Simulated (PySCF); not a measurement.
# Fm⁸⁵⁺: ionisation energy

Fm⁸⁵⁺ [Ne] 3s2 3p3 (4S) → Fm⁸⁶⁺ [Ne] 3s2 3p2 (3P), as a difference of total energies. All numbers are calculated (PySCF 2.14, the spin-free X2C one-electron Hamiltonian (Gaussian nucleus), in an even-tempered Gaussian basis (16 s from 33 bohr⁻², ratio 2.5; 13 p from 43 bohr⁻², ratio 2.5; 4 d from 160 bohr⁻², ratio 2.7; 4 f from 240 bohr⁻², ratio 2.7)). Correlated levels: outer shells: 1s2 frozen; virtual orbitals above 40 to 60 times the deepest correlated orbital energy dropped. The calculations carry no spin-orbit coupling.

```json
{"method": "UHF", "ionisation energy (eV)": "12886.2"}
{"method": "LDA", "ionisation energy (eV)": "12883.8"}
{"method": "PBE", "ionisation energy (eV)": "12886.1"}
{"method": "PBE0", "ionisation energy (eV)": "12886.5"}
{"method": "r2SCAN", "ionisation energy (eV)": "12888.7"}
{"method": "TPSS", "ionisation energy (eV)": "12886.7"}
{"method": "r2SCANh", "ionisation energy (eV)": "12888.6"}
{"method": "MP2 (outer shells)", "ionisation energy (eV)": "12887.1"}
{"method": "SCS-MP2 (outer shells)", "ionisation energy (eV)": "12886.8"}
```

Spin-orbit coupling is strong in these open shells (close to jj coupling). The scalar numbers leave it out and a first-order estimate fails, so it can dominate the gap to the real levels.

The ground level that NIST lists for one species does not belong to the high-spin term computed here, so part of any gap is the choice of state.

Breit and QED terms and the two-electron picture change are absent.

For comparison: 12390 ± 220 eV (theoretical estimate listed by NIST; NIST Atomic Spectra Database, ionization energies).
